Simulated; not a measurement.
Basis sets compared for cis-Si(SMe2)2F4 (C4H12F4S2Si). Total charge 0; singlet. Geometry PBE-D4/def2-SVP. The program on 4 threads of Arm Neoverse V2 on a shared host; times are rough, and most runs start from earlier orbitals.

```
atom    x (Å)    y (Å)    z (Å)
 Si1   0.1962  -0.8025  -0.5090
  S2   1.5019   1.0181   0.6983
  C3   2.6522   1.4803  -0.6288
  C4   2.5773  -0.0254   1.7243
  H5   3.0558   0.5602  -1.0918
  H6   3.4568   2.1255  -0.2275
  H7   2.0543   2.0287  -1.3784
  H8   2.9857  -0.8432   1.1013
  H9   3.3804   0.5860   2.1780
 H10   1.9308  -0.4580   2.5085
 F11  -0.8447  -1.8728  -1.2277
 S12  -1.8676   0.4787   0.2500
 C13  -2.7968  -0.8866   1.0053
 C14  -2.7241   0.6238  -1.3448
 H15  -2.7617  -1.7625   0.3304
 H16  -3.8364  -0.5700   1.2139
 H17  -2.2720  -1.1345   1.9451
 H18  -2.6937  -0.3548  -1.8600
 H19  -3.7622   0.9741  -1.1889
 H20  -2.1521   1.3606  -1.9365
 F21   1.6624  -1.4721  -0.8933
 F22   0.0864  -1.4125   1.0465
 F23   0.1712   0.3589  -1.7150
```

Binding counts from free atoms (Si triplet, S triplet, C triplet, H doublet, F doublet) in the same basis, without a counterpoise term.

```json
{"level": "PBE-D4/def2-SVP", "functions": "226", "energy (Eh)": "-1643.2946", "HOMO (eV)": "-6.11", "LUMO (eV)": "-0.32", "binding per atom (eV)": "4.05", "wall time": "3.4 s"}
{"level": "PBE0-D4/def2-SVP", "functions": "226", "energy (Eh)": "-1643.4214", "HOMO (eV)": "-7.46", "LUMO (eV)": "0.67", "binding per atom (eV)": "3.96", "wall time": "5.5 s"}
```

Estimate the rows for PBE-D4/def2-TZVP (with forces), PBE0-D4/def2-TZVP.


```csv
level,functions,energy (Eh),HOMO (eV),LUMO (eV),binding per atom (eV),wall time
PBE-D4/def2-TZVP (with forces),431,-1644.3673,-6.17,-0.84,4.04,9 s
PBE0-D4/def2-TZVP,431,-1644.4827,-7.43,0.13,3.96,18 s
```
